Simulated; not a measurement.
The gradient vanishes at this geometry of SiCl2(OH)2 (point group Cs).

```xyz
7

Si     0.0571     0.0000     0.3161
Cl     0.0329     0.0000     2.3499
Cl     1.9896     0.0000    -0.4167
O     -0.6931     1.3766    -0.1619
H     -0.3467     1.7997    -0.9627
O     -0.6931    -1.3766    -0.1619
H     -0.3467    -1.7997    -0.9627
```
Charge 0, spin multiplicity 1.

Q: Minimum or saddle, according to PBE-D3(BJ)/def2-TZVP, restricted as run?

A: First-order saddle, 205i cm⁻¹. Modes (cm⁻¹): 205i, 138, 173, 226, 268, 288, 306, 484, 577, 774, 810, 886 (the lowest ones). The lowest imaginary mode moves mainly H7, H5. Stepping along it and relaxing lowers the energy by 5.61 kJ/mol: the bonds are kept, in a shape that is tetrahedral (that point against this one: another conformation, H–O–Si–O torsions 54/167° against 98°), and the point group is then C1 (minimum). The finite-difference Hessian keeps the D3 coordination weights fixed. Another start of this set ends 1.01 kJ/mol lower than the final point (tetrahedral; that end against this one: another conformation, H–O–Si–O torsions 158° against 54/167°; C2).
